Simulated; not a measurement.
Minus the highest occupied eigenvalue as an estimate of the ionisation energy, In to In19+. The LB94 potential has the -1/r tail that LDA and GGA lack but no energy functional. Method: scalar-relativistic Kohn-Sham, LB94 model potential, spin-polarised, spherical densities, finite nucleus; open shells are filled with parallel spins first (spin-orbit coupling, left out, can overturn this in heavy ions); Fermi nuclear charge, rms radius 4.6156 fm; computed with a radial shooting solver on a logarithmic mesh with Libxc functionals.

| species | configuration | HOMO | -e(HOMO) (eV) | <r> (bohr) | IE, NIST (eV) | kind |
|---|---|---|---|---|---|---|
| In | [Kr] 4d10 5s2 5p1 | 5p up | 6.195 | 3.37 | 5.786 | exp. |
| In+ | [Kr] 4d10 5s2 | 5s | 20.846 | 2.37 | 18.870 | exp. |
| In2+ | [Kr] 4d10 5s1 | 5s up | 30.722 | 2.25 | 28.044 | exp. |
| In3+ | [Kr] 4d10 | 4d | 56.904 | 1.15 | 55.45 | exp. |
| In4+ | [Kr] 4d9 | 4d down | 74.372 | 1.11 | 69 | semi-emp. |
| In5+ | [Kr] 4d8 | 4d down | 92.919 | 1.08 | 90 | theory |
| In6+ | [Kr] 4d7 | 4d down | 112.47 | 1.05 | 109 | theory |
| In7+ | [Kr] 4d6 | 4d down | 132.98 | 1.02 | 130 | theory |
| In8+ | [Kr] 4d5 | 4d up | 156.87 | 0.993 | 156 | theory |
| In9+ | [Kr] 4d4 | 4d up | 179.09 | 0.969 | 178 | theory |
| In10+ | [Kr] 4d3 | 4d up | 202.10 | 0.947 | 201 | theory |
| In11+ | [Kr] 4d2 | 4d up | 225.88 | 0.926 | 226 | theory |
| In12+ | [Kr] 4d1 | 4d up | 250.43 | 0.906 | 249 | theory |
| In13+ | [Kr] | 4p | 344.96 | 0.824 | 341 | theory |
| In14+ | [Ar] 3d10 4s2 4p5 | 4p down | 372.46 | 0.811 | 368 | theory |
| In15+ | [Ar] 3d10 4s2 4p4 | 4p down | 400.60 | 0.799 | 396 | theory |
| In16+ | [Ar] 3d10 4s2 4p3 | 4p up | 431.62 | 0.792 | 425 | theory |
| In17+ | [Ar] 3d10 4s2 4p2 | 4p up | 460.73 | 0.781 | 462 | theory |
| In18+ | [Ar] 3d10 4s2 4p1 | 4p up | 490.43 | 0.770 | 497.1 | semi-emp. |
| In19+ | [Ar] 3d10 4s2 | 4s | 570.23 | 0.734 | 560 | theory |

Reference values: NIST Atomic Spectra Database (exp. = measured, semi-emp. = semi-empirical, theory = theoretical value adopted there). Open shells are spherical and high-spin; term and fine-structure splittings are not resolved. Spin-orbit splitting is averaged out at the scalar-relativistic level.

Timing: 20 timed runs behind this took 0.15 to 4.2 s of wall time each (median 0.2 s), on one thread (processor not recorded).
